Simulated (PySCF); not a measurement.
C4H5, SMILES C=[C]C=C (connectivity only; charge and spin as stated), charge +1, multiplicity 1.

Geometry: B3LYP-D3(BJ)/def2-SVP. The multiplicity is an assumed one; other spin states were not compared. The isomer is the one that the SMILES or the coordinates give; other isomers of the formula were not compared. Other conformers were not sampled.

Two levels are set side by side: PBE/def2-TZVPD (PySCF) and ωB97X/def2-TZVPD (PySCF). Same geometry, gas phase. Differences are taken from unrounded values.

```csv
quantity,PBE
orbital gap (eV),2.76
highest occupied level (eV),-13.24
lowest empty level (eV),-10.49
mean polarisability (bohr³),47.5
```

Task: These are the PBE values. What does ωB97X give? (Estimate from the structure and the level; the computed values follow.)

Result: 
| quantity | ωB97X | PBE minus ωB97X |
|---|---|---|
| orbital gap (eV) | 9.69 | -6.93 |
| highest occupied level (eV) | -16.95 | 3.71 |
| lowest empty level (eV) | -7.26 | -3.22 |
| mean polarisability (bohr³) | 47.3 | 0.2 |

PBE's occupied levels lie high since its potential decays too fast outside the molecule; exact exchange lowers them and widens the gap. Differences between two approximate levels are no errors against the true value.

Rough cost on one machine, each run with all the roots and properties that it gave: ωB97X against PBE within a factor of 2.
